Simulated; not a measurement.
Consider the ligand exchange at the Si–O bond: `[CH3][SnH2][SiH2]O` + NH₃ → `[CH3][SnH2][SiH2]N` + H₂O.

Computed with an electronic-structure code on PBE0-D4/def2-TZVP structures; ΔE is electronic, products minus reactants. CCSD(T)/CBS adds triple-zeta CCSD(T) − MP2 to the extrapolated MP2 energy (def2 sets, frozen cores). This one scheme is used for every species. DFT in def2-TZVPP. Elements past krypton have def2 core potentials. For Sn outer-core shells are correlated without core-valence functions, which leaves a few kJ/mol of doubt a bond. Each species was taken in one conformer, which may not be the lowest.

| level | ΔE (kcal/mol) |
| --- | --- |
| PBE-D4 | 9.1 |
| r2SCAN-D4 | 10.2 |
| PBE0-D4 | 9.1 |
| B2PLYP | 10.6 |
| MP2/def2-TZVPP | 9.7 |
| CCSD(T)/def2-TZVPP | 9.9 |
| MP2/def2-QZVPP | 9.4 |
| SCS-MP2/def2-QZVPP | 10.0 |

Question: What does CCSD(T)/CBS give? (Estimate.)

Answer: The calculation gave: +9.4 kcal/mol. The listed levels differ from it by -0.3, 0.8, -0.3, 1.2, 0.3, 0.5, 0.0, 0.6 kcal/mol.

Largest T1 diagnostic among the species: 0.012.

In def2-TZVPP, CCSD(T) changes the Hartree–Fock value by −1.7 kcal/mol (the triples alone add −0.2 kcal/mol) and MP2 changes it by −2.0 kcal/mol.

CCSD(T)/CBS has its own doubt, a few kJ/mol and more with outer-core shells, so smaller differences from it don't rank the levels.

Wall times of runs on species here (3 to 13 atoms): PBE-D4/def2-TZVPP single point (4 runs), 0.25 to 3.4 s each; CCSD(T)/def2-TZVPP single point (4 runs), 0.3 s to 6.3 min each. They ran on 2 to 4 threads of AMD EPYC 7R13 or Arm Neoverse V1 (where recorded). Some hosts were shared, so the times are rough. The program was a development build.
